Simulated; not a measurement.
Reaction (substitution at a C–F bond): `N=CC(F)[SiH3]` + HCl → `N=CC([SiH3])Cl` + H–F

Computed with an electronic-structure code on PBE0-D4/def2-TZVP structures; ΔE is electronic, products minus reactants. CCSD(T)/CBS is the MP2 limit (def2-TZVPP, def2-QZVPP) plus CCSD(T) − MP2 in def2-TZVPP, frozen cores. This one scheme is used for every species. Functionals use def2-TZVPP. B3LYP here is the variant with VWN-RPA as its local correlation; programs differ in this. HSE06 is defined as in plane-wave codes. Each species was taken in one conformer, which may not be the lowest.

`N=CC(F)[SiH3]`:

Z-matrix (Å, degrees):
```
C
C 1 1.495
Si 1 1.913 2 111.0
F 1 1.392 2 109.8 3 120.0
H 1 1.097 2 110.1 3 -121.5
N 2 1.263 1 127.2 3 78.9
H 2 1.094 1 114.2 3 -98.4
H 3 1.483 1 108.9 2 56.1
H 3 1.485 1 107.6 2 -63.5
H 3 1.483 1 108.9 2 176.8
H 6 1.023 2 111.5 1 2.7
```

HCl:

```xyz
2

Cl   -0.118   -0.576    0.252
H     0.118    0.576   -0.252
```

`N=CC([SiH3])Cl`:

```xyz
11

N    -1.342    1.693   -0.720
C    -0.235    1.090   -0.789
C     0.468    0.388    0.328
Si    0.106   -1.480    0.312
Cl    2.243    0.589    0.185
H    -1.706    1.699    0.235
H     0.258    1.023   -1.763
H     0.174    0.814    1.290
H    -1.352   -1.673    0.525
H     0.509   -2.022   -1.007
H     0.878   -2.121    1.403
```

H–F:

Cartesian coordinates in Å:
```
F 0.034 0.420 -0.184
H -0.034 -0.420 0.184
```

```tsv
level	ΔE (kcal/mol)	difference from CCSD(T)/CBS
LDA (SPW92)	-7.0	2.9
PBE-D4	-7.6	2.3
revPBE-D4	-8.6	1.3
BLYP-D4	-6.5	3.4
r2SCAN-D4	-6.6	3.3
B97M-V	-5.5	4.4
PBE0-D4	-8.1	1.8
B3LYP-D4	-6.7	3.2
r2SCANh-D4	-7.0	2.9
r2SCAN0-D4	-7.5	2.4
HSE06-D4	-8.2	1.7
CAM-B3LYP-D4	-5.3	4.6
ωB97X-V	-6.1	3.8
ωB97M-V	-6.9	3.0
B2PLYP	-7.1	2.8
PBE-QIDH	-9.3	0.6
PBE	-6.5	3.4
revPBE	-6.1	3.8
BLYP	-4.1	5.8
r2SCAN	-6.3	3.6
PBE0	-7.1	2.8
B3LYP	-4.8	5.1
r2SCANh	-6.7	3.2
r2SCAN0	-7.2	2.7
HSE06	-7.2	2.7
BHLYP	-5.0	4.9
CAM-B3LYP	-4.3	5.6
LC-ωPBE	-6.0	3.9
RPA@PBE/def2-TZVPP	-7.2	2.7
HF/def2-SVP	-1.1	8.8
MP2/def2-SVP	-7.2	2.7
CCSD/def2-SVP	-4.2	5.7
HF/def2-TZVPP	-3.9	6.0
MP2/def2-TZVPP	-11.8	-1.9
SCS-MP2/def2-TZVPP	-9.6	0.3
CCSD/def2-TZVPP	-7.7	2.2
CCSD(T)/def2-TZVPP	-8.5	1.4
HF/def2-QZVPP	-3.9	6.0
MP2/def2-QZVPP	-12.6	-2.7
CCSD/CBS(def2)	-9.1	0.8
CCSD(T)/CBS	-9.9	0
```

Largest T1 diagnostic among the species: 0.013.

At CCSD(T), def2-SVP lies +5.3 kcal/mol from the extrapolated value and def2-TZVPP +1.4 kcal/mol. In def2-TZVPP, CCSD(T) changes the Hartree–Fock value by −4.7 kcal/mol (the triples alone add −0.9 kcal/mol) and MP2 changes it by −7.9 kcal/mol. From r2SCAN to r2SCAN0 (25 % exact exchange), in def2-TZVPP and without D4, ΔE moves by −0.8 kcal/mol.

CCSD(T)/CBS has its own doubt, a few kJ/mol and more with outer-core shells, so smaller differences from it don't rank the levels.

Wall-clock times of runs on species here (2 to 11 atoms): CCSD(T)/def2-QZVPP single point (2 runs), 0.75 to 0.95 s each on 2 threads; PBE0-D4/def2-TZVPP single point (4 runs), 0.15 to 3.9 s each on 2 to 4 threads; r2SCAN-D4/def2-TZVPP single point (4 runs), 0.5 to 6 s each on 2 to 4 threads; LC-wPBE/def2-TZVPP single point (2 runs), 2.5 to 3.2 s each on 4 threads; wB97M-V/def2-TZVPP single point (4 runs), 0.55 to 14 s each on 2 to 4 threads; PBE0-D4/def2-TZVP vibrational analysis (4 runs), 1.2 s to 3.1 min each on 2 to 4 threads. The processor was Arm Neoverse V2 (where recorded). Some hosts were shared, so the times are rough. The program was a development build.
